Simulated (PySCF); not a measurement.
Constitutional and geometric isomers with formula C2H4N2. Isolated molecules, 0 K electronic values unless said otherwise. One relaxed conformer stands for each flexible species; it need not be the lowest. Strings in code marks are SMILES.

The T1 excitation (TDA) from two functionals at the same geometries (r2SCAN-D4/def2-TZVP), both in PySCF: PBE-D3(BJ)/def2-TZVP and r2SCAN-D4/def2-TZVP. Excitations are Tamm–Dancoff values on a coarser integration grid. The basis has no diffuse functions, so Rydberg states are missing or too high.

```json
[
 {"species": "`C(#N)NC`", "r2SCAN-D4/def2-TZVP (eV)": "5.86"},
 {"species": "`[H]/N=C\\C=N/[H]` (N–C–C–N torsion 180°)", "r2SCAN-D4/def2-TZVP (eV)": "3.03"},
 {"species": "`CN=C=N`", "r2SCAN-D4/def2-TZVP (eV)": "5.58"},
 {"species": "`C(=N)=CN`", "r2SCAN-D4/def2-TZVP (eV)": "3.09"},
 {"species": "`[H]/N=C\\N=C` (C–N–C–N torsion 67°)", "r2SCAN-D4/def2-TZVP (eV)": "3.69"},
 {"species": "`C(#CN)N`", "r2SCAN-D4/def2-TZVP (eV)": "5.51"}
]
```

**Question.** What does PBE-D3(BJ)/def2-TZVP give for each?

**Answer.** 
- `C(#N)NC`: 5.38
- `[H]/N=C\C=N/[H]` (N–C–C–N torsion 180°): 2.79
- `CN=C=N`: 5.38
- `C(=N)=CN`: 2.85
- `[H]/N=C\N=C` (C–N–C–N torsion 67°): 3.40
- `C(#CN)N`: 4.85
Over these rows, drawn at random from the members with no instability flagged (it was tested for open shells, ions and some series alone), PBE minus r2SCAN-D4: mean -0.35 eV, from -0.66 eV to -0.20 eV.
